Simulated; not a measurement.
`C[O][Zn][O][SiH3]` + `B[TeH]` → `B[Te]C` + `[OH][Zn][O][SiH3]`  (substitution at a C–O bond)

Isolated molecules relaxed with PBE0-D4/def2-TZVP; ΔE leaves out vibrations. CCSD(T)/CBS adds triple-zeta CCSD(T) − MP2 to the extrapolated MP2 energy (def2 sets, frozen cores). Elements past krypton have def2 core potentials. For Te outer-core shells are correlated without core-valence functions, which leaves a few kJ/mol of doubt a bond. Scalar relativity is left out up to krypton. Each species was taken in one conformer, which may not be the lowest.

```json
{"species": "`C[O][Zn][O][SiH3]`", "MP2/CBS(def2) energy (Eh)": "-2259.49857"}
{"species": "`B[TeH]`", "MP2/CBS(def2) energy (Eh)": "-294.30003"}
{"species": "`B[Te]C`", "MP2/CBS(def2) energy (Eh)": "-333.55020"}
{"species": "`[OH][Zn][O][SiH3]`", "MP2/CBS(def2) energy (Eh)": "-2220.28388"}
```

Task: Work out ΔE.

Result: ΔE = (-333.55020) + (-2220.28388) − (-2259.49857) − (-294.30003) = -0.03548 Eh = -22.3 kcal/mol. CCSD(T)/CBS gives -19.7 kcal/mol.

Largest T1 diagnostic among the species: 0.016.

Leaving LDA and LC-ωPBE aside and taking each functional with its dispersion term where it has one, the values, not all of them listed here, spread over 2.5 kcal/mol, from PBE-QIDH to CAM-B3LYP-D4. In def2-TZVPP, CCSD(T) changes the Hartree–Fock value by −5.2 kcal/mol (the triples alone add −0.8 kcal/mol) and MP2 by −7.8 kcal/mol.

Wall-clock times of runs on species here (5 to 11 atoms): LC-wPBE/def2-TZVPP single point (4 runs), 1.1 to 2.4 s each on 2 to 4 threads, plus one NVIDIA H100 GPU for one of the runs; PBE0-D4/def2-TZVP vibrational analysis (4 runs), 26 to 68 s each on 2 to 4 threads, plus one NVIDIA H100 GPU for one of the runs. They ran on various AMD EPYC, Arm Neoverse and Intel Xeon processors. The hosts and some GPUs were shared with other jobs. The program was a development build.
